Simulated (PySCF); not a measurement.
C9H6N4, SMILES C1=CC2=NC=NC3=NC=CC(=C1)N23. Heavy atoms are numbered as in [CH:1]1=[CH:2][C:3]2=[N:4][CH:5]=[N:6][C:7]3=[N:8][CH:9]=[CH:10][C:11](=[CH:12]1)[N:13]23. Hydrogens are named by the atom that carries them.

Coordinates come from a PBE0-D3(BJ)/def2-SVP optimisation.

These are PBE/def2-SVP (PySCF) values and carry that method's errors.

Atomic charges (e), one atom of each kind:

| atom | Löwdin | Mulliken | IAO | meta-Löwdin |
|---|---|---|---|---|
| C1 (CH) | 0.02 | 0.10 | -0.10 | -0.06 |
| C2 (CH) | [?] | -0.02 | -0.20 | -0.16 |
| C3 | 0.06 | 0.08 | 0.22 | 0.20 |
| N4 | [?] | -0.11 | -0.34 | -0.31 |
| C5 (CH) | [?] | 0.07 | 0.12 | 0.13 |
| N6 | -0.12 | -0.08 | -0.32 | -0.30 |
| C7 | [?] | 0.04 | 0.31 | 0.28 |
| N8 | -0.10 | -0.06 | -0.30 | -0.28 |
| C9 (CH) | 0.04 | 0.08 | 0.01 | 0.03 |
| C10 (CH) | -0.09 | -0.06 | -0.23 | -0.19 |
| C11 | 0.05 | 0.16 | 0.12 | 0.12 |
| C12 (CH) | [?] | -0.06 | -0.21 | -0.17 |
| N13 | [?] | -0.17 | -0.04 | 0.00 |
| H on C1 | [?] | 0.01 | 0.16 | 0.12 |
| H on C2 | 0.05 | 0.00 | 0.17 | 0.13 |
| H on C5 | 0.02 | 0.02 | 0.15 | 0.11 |
| H on C9 | 0.03 | 0.02 | 0.15 | 0.11 |
| H on C10 | [?] | 0.00 | 0.16 | 0.12 |
| H on C12 | [?] | -0.01 | 0.16 | 0.12 |

Q: Fill in the missing entries. (The exact figures need the calculation; the answer reports its results.)

A: 
- C2 (CH), Löwdin: -0.07
- N4, Löwdin: -0.13
- C5 (CH), Löwdin: 0.05
- C7, Löwdin: 0.06
- C12 (CH), Löwdin: -0.08
- N13, Löwdin: 0.09
- H on C1, Löwdin: 0.04
- H on C10, Löwdin: 0.04
- H on C12, Löwdin: 0.04

Computed Mayer and Wiberg (Löwdin basis) orders of the bonds:
```json
[
 {"bond": "C1–C2", "Mayer": "1.37", "Wiberg": "1.47"},
 {"bond": "C2–C3", "Mayer": "1.31", "Wiberg": "1.35"},
 {"bond": "C3–N4", "Mayer": "1.47", "Wiberg": "1.49"},
 {"bond": "N4–C5", "Mayer": "1.48", "Wiberg": "1.61"},
 {"bond": "C5–N6", "Mayer": "1.51", "Wiberg": "1.63"},
 {"bond": "N6–C7", "Mayer": "1.43", "Wiberg": "1.48"},
 {"bond": "C7–N8", "Mayer": "1.55", "Wiberg": "1.60"},
 {"bond": "N8–C9", "Mayer": "1.42", "Wiberg": "1.50"},
 {"bond": "C9–C10", "Mayer": "1.46", "Wiberg": "1.55"},
 {"bond": "C10–C11", "Mayer": "1.24", "Wiberg": "1.28"},
 {"bond": "C1–C12", "Mayer": "1.35", "Wiberg": "1.45"},
 {"bond": "C11–C12", "Mayer": "1.34", "Wiberg": "1.37"},
 {"bond": "C3–N13", "Mayer": "1.09", "Wiberg": "1.19"},
 {"bond": "C7–N13", "Mayer": "1.02", "Wiberg": "1.14"},
 {"bond": "C11–N13", "Mayer": "1.13", "Wiberg": "1.21"}
]
```
